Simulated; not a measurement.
Results of a calculation; reference values are marked as such.
Tb III, configuration [Kr] 4d10 4f9 5s2 5p4 6s2 (not the ground configuration). Code: a radial shooting solver on a logarithmic mesh with Libxc functionals. Model: non-relativistic Kohn-Sham, PBE, spin-polarised, spherical densities, point nucleus; open shells are filled with parallel spins first (spin-orbit coupling, left out, can overturn this in heavy ions); relativity is left out, which matters for an element this heavy.

Normalised radial functions P(r) = r R(r), r in bohr:

r,5s down
0.0008994,0.0262
0.001047,0.0302
0.001219,0.0347
0.001419,0.0399
0.001639,0.0454
0.001908,0.0519
0.002221,0.0591
0.002586,0.0672
0.00301,0.0759
0.003504,0.0854
0.004079,0.0955
0.004749,0.1060
0.005529,0.1167
0.006385,0.1265
0.007433,0.1361
0.008654,0.1441
0.01007,0.1495
0.01173,0.1512
0.01365,0.1479
0.01589,0.1379
0.0185,0.1198
0.02154,0.0923
0.02488,0.0568
0.02896,0.0097
0.03372,-0.0459
0.03925,-0.1064
0.04569,-0.1656
0.0532,-0.2151
0.06193,-0.2444
0.07209,-0.2425
0.08393,-0.2005
0.09693,-0.1209
0.1128,-0.0005
0.1314,0.1392
0.1529,0.2684
0.178,0.3493
0.2073,0.3470
0.2413,0.2427
0.2809,0.0466
0.327,-0.1962
0.3777,-0.4043
0.4396,-0.5266
0.5118,-0.4931
0.5958,-0.2928
0.6937,0.0328
0.8075,0.4037
0.9401,0.7302
1.094,0.9414
1.274,1.0043
1.471,0.9338
1.713,0.7624
1.994,0.5492
2.322,0.3483
2.703,0.1936
3.146,0.0934
3.663,0.0381
4.264,0.0128
4.964,0.0034
5.733,0.0008
6.674,0.0001
7.77,0.0000
9.045,0.0000
10.53,0.0000

5s down: eigenvalue -62.203 eV, 4 radial nodes at r = 0.0298, 0.113, 0.290, 0.684 bohr, <r> = 1.40 bohr, 90 % of the charge inside 2.01 bohr.

The calculation behind this took 0.17 s (wall time) on one thread (processor not recorded).
